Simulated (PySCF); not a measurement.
CHN, charge -1, doublet, at a GFN2-xTB geometry (a state made from the parent by changing its charge; the spin is typed, not shown lowest) (in this run its highest filled SCF level lies above zero, so its values depend strongly on the basis, on diffuse functions most of all); PySCF with TPSS/def2-TZVP.

Starting point, a job that works:

PySCF was given this input:
```python
from pyscf import gto, scf, dft

mol = gto.Mole()
mol.atom = '''
    C    -0.46891078    0.31035098   -0.08089819
    N     0.61948968   -0.22459892    0.07286548
    H    -1.52296309   -0.28991338   -0.02466928
'''
mol.basis = 'def2-tzvp'
mol.charge = -1
mol.spin = 1
mol.verbose = 4
mol.build()

mf = dft.UKS(mol)
mf.xc = 'tpss'
mf.kernel()
```

It converges to -93.43069 Eh.

Edit:
```diff
 mf = dft.UKS(mol)
-mf.xc = 'tpss'
+mf.xc = 'tpss,lyp'
 mf.kernel()
```

### Question
What happens when this is run?

### Answer
The correlation part of another functional was typed. The run ends without an error, but with the wrong result: -93.44959 Eh against -93.43069 Eh for the correct input (-11.86 kcal/mol). Signs: functional in use tpss,lyp in place of tpss.

Edit:
```diff
 mf = dft.UKS(mol)
-mf.xc = 'tpss'
+mf.xc = 'tpss,'
 mf.kernel()
```

### Question
Predict the outcome of the edited job.

### Answer
A comma was put behind the name, which keeps the exchange part alone. The run ends without an error, but with the wrong result: -92.96634 Eh against -93.43069 Eh for the correct input (291.4 kcal/mol). Signs: functional in use tpss, in place of tpss.
